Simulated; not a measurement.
Hf I, 72 electrons, occupied as [Xe] 4f14 5d2 6s2.

Method: Dirac Kohn-Sham, PBE, spin-unpolarised, spherical densities, point nucleus; open shells fill j = l - 1/2 first; computed with a radial shooting solver on a logarithmic mesh with Libxc functionals.

Energy parts (eV):
total: -410829.46
kinetic: 459658.37
electron-nucleus: -1023282.38
Hartree: 161221.97
exchange-correlation: -8427.42

Orbitals (lengths in bohr, moments of r in powers of bohr; r(max) is where P^2 peaks; r(90%) holds 90 % of the orbital's charge):
orbital,occ.,eigenvalue (eV),r(max),r(90%),<r^4>,small-component weight
1s1/2,2,-65200.93,0.01190,0.0345,6.619e-07,7.34e-02
2s1/2,2,-11142.95,0.06824,0.125,0.0001002,1.65e-02
2p1/2,2,-10641.28,0.05091,0.110,0.00006068,1.66e-02
2p3/2,4,-9449.321,0.05754,0.120,0.00008643,1.51e-02
3s1/2,2,-2538.588,0.1924,0.306,0.003731,5.41e-03
3p1/2,2,-2316.416,0.1804,0.298,0.003311,5.35e-03
3p3/2,4,-2060.972,0.1940,0.318,0.004305,4.92e-03
3d3/2,4,-1685.401,0.1524,0.290,0.002955,4.80e-03
3d5/2,6,-1629.697,0.1562,0.296,0.003202,4.68e-03
4s1/2,2,-511.1913,0.4378,0.673,0.08927,1.76e-03
4p1/2,2,-420.2011,0.4383,0.691,0.09861,1.68e-03
4p3/2,4,-361.7504,0.4673,0.738,0.1287,1.51e-03
4d3/2,4,-212.3414,0.4660,0.794,0.1713,1.32e-03
4d5/2,6,-201.6386,0.4752,0.811,0.1867,1.27e-03
5s1/2,2,-66.5862,1.016,1.64,3.150,3.70e-04
5p1/2,2,-40.8844,1.100,1.86,5.232,2.96e-04
5p3/2,4,-33.1304,1.187,2.03,7.417,2.52e-04
4f5/2,6,-17.4668,0.4520,1.14,0.9341,8.44e-04
4f7/2,8,-15.7235,0.4572,1.16,1.038,8.23e-04
6s1/2,2,-5.0339,2.913,5.15,304.8,3.87e-05
5d3/2,2,-2.8192,1.663,4.10,136.9,8.60e-05
5d5/2,0,-2.3799,1.727,4.36,176.6,7.76e-05
6p1/2,0,-1.6380,3.812,7.41,1300,1.90e-05
6p3/2,0,-1.2610,4.185,8.19,1950,1.56e-05

The highest occupied level is 5d3/2 at -2.819 eV. For comparison, the ionisation energy in NIST's Atomic Spectra Database is 6.825 eV (measured). In exact Kohn-Sham theory the highest level is minus the ionisation energy, but local and semilocal functionals leave it too shallow, through self-interaction and a potential that decays too fast; potentials with the right tail come closer. Summed over all electrons, <r^2> = 72.67 bohr^2, which gives a Langevin (diamagnetic) susceptibility term of -57.6 x 10^-6 cm^3/mol.

Beside tabulated values, note that spin-unpolarised runs miss the spin-polarisation part of the exchange energy of open shells.

Timing: the run behind this needed 0.19 s on one thread (processor not recorded).
